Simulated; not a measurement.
Harmonic frequencies (cm⁻¹) at PBE0-D4/def2-TZVP from the program: 120, 140, 243, 442, 457, 525, 576, 779, 999, 1024, 1114, 1133, 1159, 1234, 1330, 1391, 1418, 1446, 1462, 2986, 3078, 3100, 3176, 3284.

Each molecule was computed in one conformer, which needn't be the lowest.

Which molecule is it?
A. `C=C[SiH2][O]`•
B. `C[C](F)CF`•
C. `[NH2][Ga][O][SiH3]`•
D. `[CH2]CC(F)F`•

D.

Wall times of runs on species here: PBE0-D4/def2-TZVP vibrational analysis (4 runs), 92 s to 2.3 min each. They ran on 4 threads of various AMD EPYC and Arm Neoverse processors (where recorded). Some shared hosts; development build.
